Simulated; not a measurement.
**Ligand exchange: C2H7GeN + SiH2(CH3)(OH) → C2H6GeO + SiH2(CH3)(NH2)**

Species: C2H7GeN `C[CH2][Ge][NH2]`, singlet; SiH2(CH3)(OH), singlet; C2H6GeO `C[CH2][Ge][OH]`, singlet; SiH2(CH3)(NH2), singlet. The partners trade NH2 for OH: Ge–NH2 and Si–OH bonds give way to Ge–OH and Si–NH2.

Shapes, held fixed at every level: PBE0-D4/def2-TZVP. Flexible molecules stand in one conformer, not always the lowest. Programs: an electronic-structure code. The zero-point and thermal change to 298 K, harmonic and unscaled (PBE0-D4/def2-TZVP), is -1.8 kJ/mol.

```json
{"level": "PBE-D4/def2-TZVPP", "kind": "GGA", "ΔH(298 K) (kJ/mol)": "+24.8", "less CCSD(T)/def2-TZVPP": "-7.6", "core time (sum over the molecules)": "28 s"}
{"level": "B3LYP-D4/def2-TZVPP", "kind": "global hybrid", "ΔH(298 K) (kJ/mol)": "+28.5", "less CCSD(T)/def2-TZVPP": "-3.9", "core time (sum over the molecules)": "49 s"}
{"level": "BHLYP-D4/def2-TZVPP", "kind": "global hybrid", "ΔH(298 K) (kJ/mol)": "+31.4", "less CCSD(T)/def2-TZVPP": "-1.0", "core time (sum over the molecules)": "35 s"}
{"level": "wB97M-V/def2-TZVPP", "kind": "range-separated hybrid", "ΔH(298 K) (kJ/mol)": "+27.4", "less CCSD(T)/def2-TZVPP": "-5.0", "core time (sum over the molecules)": "98 s"}
{"level": "B2PLYP/def2-TZVPP", "kind": "double hybrid", "ΔH(298 K) (kJ/mol)": "+30.2", "less CCSD(T)/def2-TZVPP": "-2.2", "core time (sum over the molecules)": "48 s"}
{"level": "MP2/def2-SVP", "kind": "perturbation theory", "ΔH(298 K) (kJ/mol)": "+31.0", "less CCSD(T)/def2-TZVPP": "-1.4", "core time (sum over the molecules)": "–"}
{"level": "CCSD/def2-TZVPP", "kind": "coupled cluster or CI", "ΔH(298 K) (kJ/mol)": "+33.0", "less CCSD(T)/def2-TZVPP": "+0.6", "core time (sum over the molecules)": "–"}
{"level": "CCSD(T)/def2-TZVPP", "kind": "coupled cluster or CI", "ΔH(298 K) (kJ/mol)": "+32.4", "less CCSD(T)/def2-TZVPP": "0.0", "core time (sum over the molecules)": "13 min"}
```

The highest level, CCSD(T)/def2-TZVPP, gives ΔH(298 K) = +32.4 kJ/mol; the levels span +24.8 to +33.0. The column of differences is taken from that level and isn't an error. No measured value is set beside it here. Relativity is left out for Ge unless named. Correlated rows may include outer-core shells of Ge, which these sets cover unevenly. Core time is wall time times threads, on shared x86 and Arm servers, and rough.

Run times: 32 timed runs behind this (inputs of 9 to 11 atoms) needed 1.2 s to 2.1 min of wall time each (median 4.5 s), on 2 to 4 threads of Intel Xeon 6975P-C (where recorded). For example: PBE-D4/def2-TZVPP single point (4 runs), 1.2 to 4.2 s each; BHLYP-D4/def2-TZVPP single point (4 runs), 1.4 to 6.5 s each; B3LYP-D4/def2-TZVPP single point (4 runs), 2.2 to 5.5 s each; wB97M-V/def2-TZVPP single point (4 runs), 4.5 to 11 s each; CCSD(T)/def2-TZVPP single point (4 runs), 29 to 56 s each; PBE0-D4/def2-TZVP vibrational analysis (4 runs), 66 s to 2.1 min each. Each time covers all that its run computed. Some hosts were shared, so the times are rough. The program was a development build.
